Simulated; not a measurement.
Reactions of C2H5NOS, SMILES `N=C(S)CO`.

Computed with an electronic-structure code on PBE0-D4/def2-TZVP structures; ΔE is electronic, products minus reactants. CCSD(T)/CBS is the MP2 limit (def2-TZVPP, def2-QZVPP) plus CCSD(T) − MP2 in def2-TZVPP, frozen cores. This one scheme is used for every species. DFT in def2-TZVPP. One conformer a species, not always the lowest.

| reaction | CCSD(T)/CBS(def2) (eV) |
| --- | --- |
| `N=C(S)CO` + `FC[SiH2]F` → `OC[SiH](F)CF` + `N=CS` | 0.01 |
| `N=C(S)CO` + H–F → `N=C(F)CO` + H₂S | 0.18 |
| `N=C(S)CO` + H₂O → `N=C(O)S` + CH₃OH | 0.19 |
| `N=C(S)CO` + `NCS` → `NCSCO` + `N=CS` | 0.09 |
| `N=C(S)CO` + H₂S → `N=C(S)S` + CH₃OH | ? |

Fill in the missing values. (Estimate.)

The calculation gave: `N=C(S)CO` + H₂S → `N=C(S)S` + CH₃OH: +0.33 eV.

Largest T1 diagnostic: 0.014, for `N=C(O)S`.

Wall-clock times of runs on species here: PBE0-D4/def2-TZVP vibrational analysis (10 runs), 0.8 s to 4.3 min each. They ran on 2 to 4 threads of various AMD EPYC and Arm Neoverse processors (where recorded). Some shared hosts; development build.
